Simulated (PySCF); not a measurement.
C₂H₁₀AlP (SMILES P.[CH3][AlH][CH3]), singlet, geometry from GFN2-xTB (such geometries of metal compounds can be far from the true shape); M062X/6-31G, IEF-PCM(n-hexane) (PySCF).

The PySCF input:
```python
from pyscf import gto, scf, dft, solvent

mol = gto.M(
    atom='''
Al   -0.45122950   -0.09073767    0.73990732
H    -1.34653401   -1.32915415    0.33355421
C     1.18551942   -0.53511871    1.78851034
H     1.40530319   -1.60999492    1.75641160
H     1.11034918   -0.27467789    2.85022634
H     2.08710006   -0.02833268    1.42059918
C    -1.32276215    1.69058444    0.53179142
H    -1.61935951    2.14750681    1.48256627
H    -2.23865491    1.62344151   -0.06931289
H    -0.68369513    2.43030978    0.03235362
P     0.44918581   -0.41837763   -1.63749337
H     0.70085982   -1.77697773   -1.66861594
H     1.24988691   -0.13779507   -2.73868656
H    -0.71360280   -0.52186589   -2.37730110
''',
    basis='6-31g',
    verbose=4,
)

mf = dft.RKS(mol)
mf.xc = 'm062x'
mf = mf.PCM()
mf.with_solvent.method = 'IEF-PCM'
mf.with_solvent.eps = 1.8819
mf.kernel()
```

Question: What does PySCF print? Leave out banner, timings and long lists.

Answer: 
```
PySCF version 2.14.0

[INPUT] verbose = 4
[INPUT] num. atoms = 14
[INPUT] num. electrons = 50
[INPUT] charge = 0
[INPUT] spin (= nelec alpha-beta = 2S) = 0
[INPUT] symmetry False subgroup None
[INPUT] Mole.unit = angstrom
[INPUT] Symbol           X                Y                Z      unit          X                Y                Z       unit  Magmom
[...]
nuclear repulsion = 208.479047546294
number of shells = 44
number of NR pGTOs = 176
number of NR cGTOs = 64
basis = 6-31g
ecp = {}

******** <class 'pyscf.solvent._attach_solvent.PCMRKS'> ********
method = PCMRKS
initial guess = minao
damping factor = 0
level_shift factor = 0
DIIS = <class 'pyscf.scf.diis.CDIIS'>
diis_start_cycle = 1
diis_space = 8
diis_damp = 0
SCF conv_tol = 1e-09
SCF conv_tol_grad = None
SCF max_cycles = 50
direct_scf = True
direct_scf_tol = 1e-13
XC library pyscf.dft.libxc version 7.1.2
    S. Lehtola, C. Steigemann, M. J. T. Oliveira, and M. A. L. Marques,  SoftwareX 7, 1–5 (2018)
XC functionals = m062x
    Y. Zhao and D. G. Truhlar,  Theor. Chem. Acc. 120, 215 (2008)
    Y. Zhao and D. G. Truhlar,  Theor. Chem. Acc. 120, 215 (2008)
radial grids:
    Treutler-Ahlrichs [JCP 102, 346 (1995); DOI:10.1063/1.469408] (M4) radial grids

becke partition: Becke, JCP 88, 2547 (1988); DOI:10.1063/1.454033
pruning grids: <function nwchem_prune>
grids dens level: 3
symmetrized grids: False
atomic radii adjust function: <function treutler_atomic_radii_adjust>
small_rho_cutoff = 0
******** <class 'pyscf.solvent.pcm.PCM'> (In testing) ********

WARN: PCM is an experimental feature. It is still in testing.
Features and APIs may be changed in the future.

lebedev_order = 29 (302 grids per sphere)
eps = 1.8819
frozen = False
Set gradient conv threshold to 3.16228e-05
Initial guess from minao.
tot grids = 164680
PCM E_diel = -0.000335032305669645
Solvent Energy = -0.000335032305669645
init E= -665.739087078805
[...]
PCM E_diel = -0.00526560078746009
Solvent Energy = -0.00526560078746009
cycle= 1 E= -665.745475412194  delta_E= -0.00639  |g|= 0.377  |ddm|= 2.87
[...]
PCM E_diel = -0.00327863820606351
Solvent Energy = -0.00327863820606351
cycle= 2 E= -665.761052571371  delta_E= -0.0156  |g|= 0.318  |ddm|= 0.65
[...]
PCM E_diel = -0.00344093560835604
Solvent Energy = -0.00344093560835604
cycle= 3 E= -665.78859742607  delta_E= -0.0275  |g|= 0.0234  |ddm|= 0.282
[...]
PCM E_diel = -0.0034632194303436
Solvent Energy = -0.0034632194303436
cycle= 4 E= -665.788790695913  delta_E= -0.000193  |g|= 0.00308  |ddm|= 0.046
[...]
PCM E_diel = -0.0034457922342437
Solvent Energy = -0.0034457922342437
cycle= 5 E= -665.788796586621  delta_E= -5.89e-06  |g|= 0.000601  |ddm|= 0.00938
[...]
PCM E_diel = -0.00344547646316513
Solvent Energy = -0.00344547646316513
cycle= 6 E= -665.788796778707  delta_E= -1.92e-07  |g|= 0.000131  |ddm|= 0.00173
[...]
PCM E_diel = -0.00344563558585013
Solvent Energy = -0.00344563558585013
cycle= 7 E= -665.788796787836  delta_E= -9.13e-09  |g|= 3.98e-05  |ddm|= 0.000401
[...]
PCM E_diel = -0.00344557520202401
Solvent Energy = -0.00344557520202401
cycle= 8 E= -665.788796788691  delta_E= -8.54e-10  |g|= 4.47e-06  |ddm|= 0.000109
[...]
PCM E_diel = -0.0034455624032166
Solvent Energy = -0.0034455624032166
Extra cycle  E= -665.788796788714  delta_E= -2.29e-11  |g|= 1.71e-06  |ddm|= 1.85e-05
converged SCF energy = -665.788796788714
```
